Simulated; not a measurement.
Reactions of `FC(F)(F)Cc1ccccc1`.

Calculated with an electronic-structure code (gas phase, PBE0-D4/def2-TZVP geometries, no zero-point term in ΔE). CCSD(T)/CBS adds triple-zeta CCSD(T) − MP2 to the extrapolated MP2 energy (def2 sets, frozen cores). This one scheme is used for every species, atoms too. Functionals use def2-TZVPP. No spin–orbit coupling; open shells (•) take unrestricted orbitals. Spin–orbit coupling would lower the free atoms: a little for C, F. Elements past krypton have def2 core potentials. Bonds to Sn are less sure, by a few kJ/mol each and by 10 to 20 or more in all where they break to atoms, as the def2 sets lack core-valence functions. Each species was taken in one conformer, which may not be the lowest.

```
                                                                            reaction  CCSD(T)/CBS(def2) (eV)
`FC(F)(F)Cc1ccccc1` + `[OH][SnH]([F])[F]` → `[F][SnH]([F])[O]C(F)(F)F` + `Cc1ccccc1`                       ?
                                 `FC(F)(F)Cc1ccccc1` + H–F → `FCc1ccccc1` + `FC(F)F`                    0.83
                               `FC(F)(F)Cc1ccccc1` + H–F → `FCC(F)(F)F` + `c1ccccc1`                    0.82
                                        `FC(F)(F)Cc1ccccc1` → `FCc1ccccc1` + `F[C]F`                    3.36
                                            `FC(F)(F)Cc1ccccc1` → 8 C• + 3 F• + 7 H•                   86.78
                           `FC(F)(F)Cc1ccccc1` + CH₃NH₂ → `CNCC(F)(F)F` + `c1ccccc1`                    0.36
                                   `FC(F)(F)Cc1ccccc1` + H₂ → `Cc1ccccc1` + `FC(F)F`                       ?
                               `FC(F)(F)Cc1ccccc1` + H₂S → `Sc1ccccc1` + `CC(F)(F)F`                    0.08
          `FC(F)(F)Cc1ccccc1` + `[CH3][AlH2]` → `[CH3][AlH][c]1ccccc1` + `CC(F)(F)F`                       ?
                         `FC(F)(F)Cc1ccccc1` + `O=CO` → `O=COC(F)(F)F` + `Cc1ccccc1`                    0.54
```

(1) Fill in the missing values. (An estimate is asked.)

Largest T1 diagnostic: 0.017, for `F[C]F`.

## Answers

(1) Computed: `FC(F)(F)Cc1ccccc1` + `[OH][SnH]([F])[F]` → `[F][SnH]([F])[O]C(F)(F)F` + `Cc1ccccc1`: +0.17 eV; `FC(F)(F)Cc1ccccc1` + H₂ → `Cc1ccccc1` + `FC(F)F`: -0.33 eV; `FC(F)(F)Cc1ccccc1` + `[CH3][AlH2]` → `[CH3][AlH][c]1ccccc1` + `CC(F)(F)F`: -0.49 eV.

Wall-clock times of runs on species here (2 to 18 atoms): PBE0-D4/def2-TZVPP single point (20 runs), 0.05 to 12 s each on 2 to 4 threads, plus one NVIDIA H100 GPU for 6 of the runs; CCSD(T)/def2-TZVPP single point (20 runs), 0.1 s to 3.4 min each on 2 to 4 threads, plus one NVIDIA H100 GPU for 7 of the runs; PBE0-D4/def2-TZVP relaxation (20 runs), 0.15 to 89 s each on 2 to 4 threads, plus one NVIDIA H100 GPU for 6 of the runs; PBE0-D4/def2-TZVP vibrational analysis (16 runs), 0.15 s to 10 min each on 2 to 4 threads, plus one NVIDIA H100 GPU for 3 of the runs. They ran on various AMD EPYC and Arm Neoverse processors (where recorded). Some hosts and some GPUs were shared, so the times are rough. The program was a development build.
